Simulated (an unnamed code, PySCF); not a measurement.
Pair of molecules: HF (SMILES F) (first 2 atoms) with C3H6O (SMILES CC(C)=O); geometry from B3LYP-D3(BJ)/def2-TZVP, rigid monomers moved along the line of their centres of mass till H2···O6 is 1.48 Å.
(charge 0, multiplicity 1):
```xyz
12

F      0.548    -0.266     0.370
H     -0.028    -0.299     1.130
C      1.354     0.032     3.394
C     -0.131    -0.211     3.421
C     -0.795    -0.282     4.768
O     -0.785    -0.344     2.401
H      1.545     1.061     3.710
H      1.860    -0.618     4.110
H      1.755    -0.115     2.394
H     -1.876    -0.300     4.659
H     -0.467    -1.192     5.279
H     -0.489     0.559     5.393
```

Counterpoise-corrected where a basis set is named; no monomer relaxation.

Cores are frozen in the correlated methods.

The values were computed with the unnamed code; PySCF for the dispersion terms. Each number belongs to the level named beside it.

Question: Estimate the interaction energy that CCSD(T)/aug-cc-pVDZ returns for this input.

Answer: -8.1 kcal/mol

Question: What is the computed interaction energy (wB97X-V/def2-TZVPPD)?

Answer: -11.1 kcal/mol

Question: Predict the interaction energy from B3LYP-D3(BJ)/def2-TZVPPD.

Answer: -11.4 kcal/mol
